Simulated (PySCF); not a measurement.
**Structure from 2D NMR**

Compound of formula C$_{3}$H$_{16}$Si$_{4}$. Correlations simulated from computed shifts and the bond graph:

HSQC (one-bond C–H):
```tsv
δH	δC
1.28	19.0
1.20	23.7
```

COSY cross peaks (H two or three bonds apart, from the bond graph; peaks can be absent where the dihedral angle is near 90°):
```tsv
δH	δH
1.28	1.20
```

HMBC (two and three bonds, from the bond graph):
```tsv
δH	δC
3.52	19.0
1.28	23.7
1.20	23.7, 19.0
```

Theory: shielding tensors at KT3/pcSseg-1 (GIAO), structure optimised with PBE0-D3(BJ)/def2-SVP, in PySCF 2.14.0 with density-fitted response routines (relativity neglected, a single conformation, rapidly exchanging positions averaged, isolated molecule).

Scale: ¹H (σ = 31.32 ppm), ¹³C (σ = 182.31 ppm) against TMS (reference shieldings calculated alike).

Exchangeable hydrogens are left out of these lists.

Which molecule is this?

## Answers

`InChI=1S/C3H16Si4/c1-3(2)7(4,5)6/h3H,1-2,4-6H3`.

Numbering as in the mapped SMILES `[CH3:1][CH:2]([CH3:3])[Si:4]([SiH3:5])([SiH3:6])[SiH3:7]`. Each H is labelled by its parent atom.

δC 23.7 is C1/C3, a methyl carbon (δH 1.20). δC 19.0 is C2, an sp3 CH bonded to Si (δH 1.28). COSY links 1.28–1.20.

The shifts were computed for this structure.

Shifts are as computed, not scaled to solution data. Of 1309 compounds with measured shifts, 239 miss one by over three times the rms of a fit or turn the order of signals round; such compounds aren't used in these exercises.

Timing: the KT3/pcSseg-1 NMR shielding run behind this (23 atoms in its input) needed 1.7 min of wall time on one thread of Arm Neoverse N1, with a peak memory of 0.9 GiB. The host was shared with other jobs.
